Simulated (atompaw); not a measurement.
## Pseudopotential generation for lead (Pb): PAW (atompaw), PBEsol, scalar-relativistic.

atompaw 4.2.0.5 was run on this input:

```
Pb 82
GGA-PBESOL scalarrelativistic loggrid 2001 logderivrange -3 5 201
6 6 5 4 0 0
6 1 2
0 0 0
c
c
c
c
c
v
c
c
c
c
v
c
c
c
c
1
2.85 2.45 2.55 2.35
y
-0.45
n
y
0.25
n
custom rrkj gramschmidtortho sinc
bessel
2.85
2.25
2.85
2.85
PWSCFOUT
UPFDX 0.0125d0 UPFXMIN -7.d0 UPFZMESH 82.d0
END
```

Command:

```bash
atompaw < Pb.input > Pb.log
```

Resulting log (summary file):

```
Completed calculations for Pb (AE)

 Exchange-correlation type: GGA, Perdew-Burke-Ernzerhof modified (PBEsol)

 Radial integration grid is logarithmic
 r0 =   8.3947254E-05 h =   6.8836748E-03   n =      2001 rmax =   8.0000000E+01

 Scalar relativistic calculation

 AEatom converged in  37 iterations
   nz     =  82.00
   delta  =       5.289199477667E-14

 All Electron Orbital energies:
  n  l      occupancy      energy
  1  0      2.0000000E+00 -6.4758414E+03
  2  0      2.0000000E+00 -1.1582908E+03
  3  0      2.0000000E+00 -2.7803590E+02
  4  0      2.0000000E+00 -6.2921079E+01
  5  0      2.0000000E+00 -1.0597752E+01
  6  0      2.0000000E+00 -8.8901997E-01
  2  1      6.0000000E+00 -9.9347848E+02
  3  1      6.0000000E+00 -2.3079287E+02
  4  1      6.0000000E+00 -4.7441228E+01
  5  1      6.0000000E+00 -6.3070851E+00
  6  1      2.0000000E+00 -2.5846565E-01
  3  2      1.0000000E+01 -1.8263657E+02
  4  2      1.0000000E+01 -2.9539830E+01
  5  2      1.0000000E+01 -1.5553309E+00
  4  3      1.4000000E+01 -9.7707233E+00

 Total energy
   Total                    :   -41752.64043720000336

 ---
 Completed calculations for Pb (SC)

 Exchange-correlation type: GGA, Perdew-Burke-Ernzerhof modified (PBEsol)

 Radial integration grid is logarithmic
 r0 =   8.3947254E-05 h =   6.8836748E-03   n =      2001 rmax =   8.0000000E+01

 Scalar relativistic calculation

 SCatom converged in   4 iterations
   nz     =  82.00
   delta  =       5.237618992241E-17

 Valence Electron Orbital energies:
  n  l      occupancy      energy
   6  0      2.0000000E+00 -8.8901997E-01
   6  1      2.0000000E+00 -2.5846566E-01

 Total energy
   Total                    :   -41752.64043721301277
   Valence                  :     -765.57806383676962

 PAW parameters:
       lmax =            1
         rc =    2.8585077411270219
        irc =         1517
   rc_shape =    2.4567861989184907
    rc_vloc =    2.5603846570752546
    rc_core =    2.3573794111904536
   Vloc: truncated form - Vps(r)=A.sin(qr)/r for r<rc
   Projector type: RRKJ pseudization + Gram-Schmidt ortho.
   Sinc^2 compensation charge shape zeroed at   2.4568E+00

 Number of basis functions     4
 No.   n  nodes  l      Energy         Cp coeff         Occ
  1    6    5    0   -0.8890200E+00  0.1000000E+01  0.2000000E+01
  2  999    6    0   -0.4500000E+00  0.7233169E-02  0.0000000E+00
  3    6    4    1   -0.2584657E+00  0.1000000E+01  0.2000000E+01
  4  999    5    1    0.2500000E+00  0.2234471E-01  0.0000000E+00

 Eigenvalues of overlap operator (in the basis of projectors):
    1        2.80698832E-01
    2        6.71608328E-01
    3        1.68085399E+00
    4        9.90295441E+01

 Orbital leakage outside PAW augmentation regions
   orb  is_core?  %out_of_sphere
   1 0    T           0.00
   2 0    T           0.00
   3 0    T           0.00
   4 0    T           0.00
   5 0    T           0.00
   6 0    F          22.09
   2 1    T           0.00
   3 1    T          -0.00
   4 1    T           0.00
   5 1    T           0.01
   6 1    F          59.03
   3 2    T          -0.00
   4 2    T           0.00
   5 2    T           1.22
   4 3    T           0.00

 Summary of PAW energies
   Total valence energy     :   -765.57806742521757
   Smooth energy            :      7.08901914663485
   One center               :   -772.66708657185245
   Smooth kinetic           :      2.86300181982044
   Vloc energy              :      4.27645409040465
   Smooth exch-corr         :     -6.99000851078284
   One-center xc            :   -754.63530899108150
```

The run took about 13 s on one core of a shared server CPU.
